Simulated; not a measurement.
The numbers below are computed, except where a source is named.
Hs III, configuration [Rn] 5f14 6d5 7s1.

Level of theory: scalar-relativistic Kohn-Sham, PBEsol, spin-polarised, spherical densities, finite nucleus; open shells are filled with parallel spins first (spin-orbit coupling, left out, can overturn this in heavy ions); Fermi nuclear charge, rms radius 5.97 fm (estimated from 0.836 A^(1/3) + 0.57 fm) (a radial shooting solver on a logarithmic mesh with Libxc functionals).

Energy parts (hartree):
| part | energy |
|---|---|
| total | -42514.7733 |
| kinetic | 54593.3099 |
| electron-nucleus | -111742.1902 |
| Hartree | 15260.7073 |
| exchange-correlation | -626.6004 |

Orbitals (lengths in bohr, moments of r in powers of bohr; <r^-3> diverges for s and p1/2; r(max) is where P^2 peaks):
| orbital | occ. | eigenvalue (hartree) | <r> | r(max) | <r^4> | <r^-3> |
|---|---|---|---|---|---|---|
| 1s up | 1 | -6397.693 | 0.01051 | 0.005806 | 7.850e-08 | - |
| 1s down | 1 | -6397.692 | 0.01051 | 0.005806 | 7.850e-08 | - |
| 2s up | 1 | -1279.815 | 0.04410 | 0.03684 | 9.801e-06 | - |
| 2s down | 1 | -1279.809 | 0.04410 | 0.03684 | 9.801e-06 | - |
| 2p up | 3 | -986.4956 | 0.04359 | 0.03347 | 0.00001108 | 97400 |
| 2p down | 3 | -986.4905 | 0.04359 | 0.03347 | 0.00001108 | 97400 |
| 3s up | 1 | -339.7816 | 0.1147 | 0.1060 | 0.0003469 | - |
| 3s down | 1 | -339.7793 | 0.1147 | 0.1060 | 0.0003469 | - |
| 3p up | 3 | -261.0623 | 0.1232 | 0.1133 | 0.0004875 | 25220 |
| 3p down | 3 | -261.0600 | 0.1232 | 0.1133 | 0.0004875 | 25220 |
| 3d up | 5 | -209.3996 | 0.1133 | 0.09360 | 0.0003891 | 2337 |
| 3d down | 5 | -209.3957 | 0.1133 | 0.09360 | 0.0003891 | 2337 |
| 4s up | 1 | -95.30369 | 0.2450 | 0.2348 | 0.006537 | - |
| 4s down | 1 | -95.29899 | 0.2450 | 0.2348 | 0.006537 | - |
| 4p up | 3 | -69.78550 | 0.2720 | 0.2598 | 0.01020 | 7197 |
| 4p down | 3 | -69.78106 | 0.2720 | 0.2598 | 0.01020 | 7197 |
| 4d up | 5 | -50.11048 | 0.2809 | 0.2624 | 0.01242 | 625.4 |
| 4d down | 5 | -50.10528 | 0.2808 | 0.2624 | 0.01241 | 625.4 |
| 4f up | 7 | -31.27636 | 0.2679 | 0.2219 | 0.01163 | 146.4 |
| 4f down | 7 | -31.27145 | 0.2679 | 0.2219 | 0.01163 | 146.4 |
| 5s up | 1 | -24.14930 | 0.4873 | 0.4705 | 0.09791 | - |
| 5s down | 1 | -24.13858 | 0.4874 | 0.4705 | 0.09793 | - |
| 5p up | 3 | -15.74810 | 0.5601 | 0.5346 | 0.1748 | 1994 |
| 5p down | 3 | -15.73848 | 0.5601 | 0.5347 | 0.1748 | 1993 |
| 5d up | 5 | -8.72377 | 0.6370 | 0.5903 | 0.3127 | 150.1 |
| 5d down | 5 | -8.71366 | 0.6367 | 0.5904 | 0.3112 | 150.2 |
| 6s up | 1 | -4.57290 | 1.027 | 0.9538 | 1.961 | - |
| 6s down | 1 | -4.52446 | 1.020 | 0.9510 | 1.896 | - |
| 6p up | 3 | -2.47312 | 1.294 | 1.163 | 5.158 | 351.2 |
| 6p down | 3 | -2.37856 | 1.277 | 1.153 | 4.886 | 366.0 |
| 5f up | 7 | -2.29163 | 0.8039 | 0.6700 | 1.029 | 23.28 |
| 5f down | 7 | -2.26775 | 0.7971 | 0.6694 | 0.9723 | 23.56 |
| 7s up | 1 | -0.92115 | 2.453 | 2.216 | 64.58 | - |
| 6d up | 5 | -0.89707 | 1.879 | 1.569 | 26.37 | 14.30 |
| 7s down | 0 | -0.77940 | 2.509 | 2.239 | 72.26 | - |
| 6d down | 0 | -0.75478 | 1.877 | 1.539 | 27.50 | 14.94 |

The highest occupied level is 6d up at -24.410 eV. Spin moment in Bohr magnetons: 6. The spin density at the nucleus is 1185 e/bohr^3 (1s 3, 2s -8, 3s 4, 4s 5, 5s 1, 6s -168, 7s 1349). Summed over all electrons, <r^2> = 61.13 bohr^2, which gives a Langevin (diamagnetic) susceptibility term of -48.4 x 10^-6 cm^3/mol.

The run behind this took 0.34 s on one thread (processor not recorded).
